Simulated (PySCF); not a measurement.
C2H4N (SMILES C1C[N]1), doublet (typed; the unrestricted solution is spin-contaminated), geometry from GFN2-xTB, with bond 7-3 at 2.0 times its length; PySCF with HF/pcseg-1.

Here is a job for PySCF.
```python
from pyscf import gto, scf

mol = gto.M(
    atom='''
C    -0.00027799   -0.32272570    0.73955047
N     0.02222337    0.88028730   -0.00224686
C    -0.01610192   -0.32609726   -0.73789441
H    -0.90694510   -0.54143366    1.29428837
H    -0.93443179   -0.54729018   -1.27208211
H     0.90578975   -0.58724649    1.27497792
H     1.77270804   -0.86010878   -1.84489071
''',
    basis='pcseg-1',
    spin=1,
    verbose=4,
)

mf = scf.UHF(mol)
mf.level_shift = 1.0
mf.max_cycle = 100
mf.kernel()
```

It wrote (shortened):

```
PySCF version 2.14.0

[INPUT] verbose = 4
[INPUT] num. atoms = 7
[INPUT] num. electrons = 23
[INPUT] charge = 0
[INPUT] spin (= nelec alpha-beta = 2S) = 1
[INPUT] symmetry False subgroup None
[INPUT] Mole.unit = angstrom
[INPUT] Symbol           X                Y                Z      unit          X                Y                Z       unit  Magmom
[INPUT]  1 C     -0.000277990000  -0.322725700000   0.739550470000 AA   -0.000525324965  -0.609863186359   1.397547843593 Bohr   0.0
[INPUT]  2 N      0.022223370000   0.880287300000  -0.002246860000 AA    0.041996082865   1.663501907933  -0.004245950040 Bohr   0.0
[INPUT]  3 C     -0.016101920000  -0.326097260000  -0.737894410000 AA   -0.030428218880  -0.616234511371  -1.394418343748 Bohr   0.0
[INPUT]  4 H     -0.906945100000  -0.541433660000   1.294288370000 AA   -1.713877849016  -1.023161332021   2.445850545510 Bohr   0.0
[INPUT]  5 H     -0.934431790000  -0.547290180000  -1.272082110000 AA   -1.765820165187  -1.034228550864  -2.403886795859 Bohr   0.0
[INPUT]  6 H      0.905789750000  -0.587246490000   1.274977920000 AA    1.711694553938  -1.109735033712   2.409359083668 Bohr   0.0
[INPUT]  7 H      1.772708040000  -0.860108780000  -1.844890710000 AA    3.349932694415  -1.625370031534  -3.486338171654 Bohr   0.0

nuclear repulsion = 67.4026511338625
number of shells = 17
number of NR pGTOs = 103
number of NR cGTOs = 62
basis = pcseg-1
ecp = {}

******** <class 'pyscf.scf.uhf.UHF'> ********
method = UHF
initial guess = minao
damping factor = 0
level_shift factor = 1.0
DIIS = <class 'pyscf.scf.diis.CDIIS'>
diis_start_cycle = 1
diis_space = 8
diis_damp = 0
SCF conv_tol = 1e-09
SCF conv_tol_grad = None
SCF max_cycles = 100
direct_scf = True
direct_scf_tol = 1e-13
number electrons alpha = 12  beta = 11
Set gradient conv threshold to 3.16228e-05
init E= -132.581284812797

cycle= 1 E= -132.010493541417  delta_E= 0.571  |g|= 0.542  |ddm|= 1.71
cycle= 2 E= -132.169203992118  delta_E= -0.159  |g|= 0.183  |ddm|= 0.311
cycle= 3 E= -132.194606355674  delta_E= -0.0254  |g|= 0.114  |ddm|= 0.143
cycle= 4 E= -132.208829054019  delta_E= -0.0142  |g|= 0.0823  |ddm|= 0.108
cycle= 5 E= -132.218997164807  delta_E= -0.0102  |g|= 0.0687  |ddm|= 0.0869
cycle= 6 E= -132.227911352355  delta_E= -0.00891  |g|= 0.0624  |ddm|= 0.0798
cycle= 7 E= -132.237703078059  delta_E= -0.00979  |g|= 0.0581  |ddm|= 0.0913
cycle= 8 E= -132.247833774425  delta_E= -0.0101  |g|= 0.0526  |ddm|= 0.104
cycle= 9 E= -132.255244229884  delta_E= -0.00741  |g|= 0.0455  |ddm|= 0.0909
cycle= 10 E= -132.260078789732  delta_E= -0.00483  |g|= 0.037  |ddm|= 0.0755
cycle= 11 E= -132.263177034597  delta_E= -0.0031  |g|= 0.0285  |ddm|= 0.0666
cycle= 12 E= -132.264529593486  delta_E= -0.00135  |g|= 0.0215  |ddm|= 0.0418
cycle= 13 E= -132.265491205581  delta_E= -0.000962  |g|= 0.0155  |ddm|= 0.0408
cycle= 14 E= -132.265814334457  delta_E= -0.000323  |g|= 0.0112  |ddm|= 0.0202
cycle= 15 E= -132.266050865936  delta_E= -0.000237  |g|= 0.00805  |ddm|= 0.0177
cycle= 16 E= -132.266162841421  delta_E= -0.000112  |g|= 0.00567  |ddm|= 0.0119
cycle= 17 E= -132.266223369562  delta_E= -6.05e-05  |g|= 0.00397  |ddm|= 0.00926
cycle= 18 E= -132.266252736116  delta_E= -2.94e-05  |g|= 0.00282  |ddm|= 0.0067
cycle= 19 E= -132.266266857479  delta_E= -1.41e-05  |g|= 0.002  |ddm|= 0.00486
cycle= 20 E= -132.266274045322  delta_E= -7.19e-06  |g|= 0.00144  |ddm|= 0.00356
cycle= 21 E= -132.266277709496  delta_E= -3.66e-06  |g|= 0.00105  |ddm|= 0.00264
cycle= 22 E= -132.266279665575  delta_E= -1.96e-06  |g|= 0.000782  |ddm|= 0.00199
cycle= 23 E= -132.266280736711  delta_E= -1.07e-06  |g|= 0.000586  |ddm|= 0.00139
cycle= 24 E= -132.266281311993  delta_E= -5.75e-07  |g|= 0.000442  |ddm|= 0.000972
cycle= 25 E= -132.266281637959  delta_E= -3.26e-07  |g|= 0.000333  |ddm|= 0.00068
cycle= 26 E= -132.266281835835  delta_E= -1.98e-07  |g|= 0.000243  |ddm|= 0.000517
cycle= 27 E= -132.266281943436  delta_E= -1.08e-07  |g|= 0.00018  |ddm|= 0.000368
cycle= 28 E= -132.266282007684  delta_E= -6.42e-08  |g|= 0.000135  |ddm|= 0.000303
cycle= 29 E= -132.266282044572  delta_E= -3.69e-08  |g|= 0.000102  |ddm|= 0.000246
cycle= 30 E= -132.266282064684  delta_E= -2.01e-08  |g|= 7.82e-05  |ddm|= 0.000197
cycle= 31 E= -132.266282075518  delta_E= -1.08e-08  |g|= 5.97e-05  |ddm|= 0.00015
cycle= 32 E= -132.266282081297  delta_E= -5.78e-09  |g|= 4.4e-05  |ddm|= 0.000105
cycle= 33 E= -132.266282084275  delta_E= -2.98e-09  |g|= 3.26e-05  |ddm|= 7.17e-05
cycle= 34 E= -132.266282086024  delta_E= -1.75e-09  |g|= 2.34e-05  |ddm|= 5.15e-05
cycle= 35 E= -132.266282087028  delta_E= -1e-09  |g|= 1.7e-05  |ddm|= 4.03e-05
cycle= 36 E= -132.266282087583  delta_E= -5.55e-10  |g|= 1.31e-05  |ddm|= 3.07e-05
Extra cycle  E= -132.266282087941  delta_E= -3.58e-10  |g|= 6.8e-06  |ddm|= 2.87e-05
converged SCF energy = -132.266282087941  <S^2> = 1.3891327  2S+1 = 2.5605724
```
